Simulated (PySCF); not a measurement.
The PySCF input:
```python
from pyscf import gto, scf, tdscf

mol = gto.Mole()
mol.atom = '''
    O    -0.00000000   -0.00000000   -1.99736789
    B    -0.00000000   -0.00000000   -0.80940330
    B     0.00000000    0.00000000    0.80940330
    O     0.00000000    0.00000000    1.99736789
'''
mol.basis = '6-31g*'
mol.verbose = 3
mol.build()

mf = scf.RHF(mol)
mf.kernel()
td = mf.TDA()
td.nstates = 5
td.kernel()
td.analyze()
```

What does this run give for the lowest excitation energy found, HOMO-LUMO gap?


```json
{
  "lowest_excitation_energy_found": "7.42 eV",
  "HOMO-LUMO gap": "16.14 eV"
}
```
